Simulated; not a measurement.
The barium ion Ba2.5+, configuration [Kr] 4d10 5s2 5p(up 2.75, down 2.75) (fractional occupations, a model configuration).

Method: scalar-relativistic Kohn-Sham, PBE, spin-polarised, spherical densities, finite nucleus; Fermi nuclear charge, rms radius 4.8378 fm; computed with a radial shooting solver on a logarithmic mesh with Libxc functionals.

Energy parts (eV):
part                      energy
total                 -221338.74
kinetic                233643.03
electron-nucleus      -534548.46
Hartree                 84926.15
exchange-correlation    -5359.46

Orbitals (lengths in bohr, moments of r in powers of bohr; r(max) is where P^2 peaks):
orbital  occ.  eigenvalue (eV)      <r^2>   r(max)      <r^4>   <1/r>
1s          2        -37275.78  0.0008885  0.01643  2.074e-06   60.69
2s          2        -5908.056    0.01421  0.09288  0.0003467   13.96
2p          6        -5300.062    0.01129  0.07463  0.0002524   13.27
3s          2        -1262.173    0.09739   0.2663    0.01438   5.043
3p          6        -1067.226    0.09745   0.2606    0.01504   4.784
3d         10        -784.0386    0.08388   0.2151    0.01272   4.535
4s          2        -262.8595     0.5122   0.6250     0.3824   2.084
4p          6        -199.9613     0.5817   0.6536     0.5080   1.919
4d         10        -108.6005     0.7423   0.6951     0.9058   1.656
5s          2         -51.8182      2.934    1.465      12.55  0.8141
5p        5.5         -36.4505      3.908    1.654      22.88  0.6981

The highest occupied level is 5p at -36.451 eV. The density falls to 0.001 e/bohr^3 at r = 3.65 bohr. The electron density at the nucleus is 3.343e+05 e/bohr^3 (large components only).

Run time: the run behind this took 0.23 s of wall time on one thread (processor not recorded).
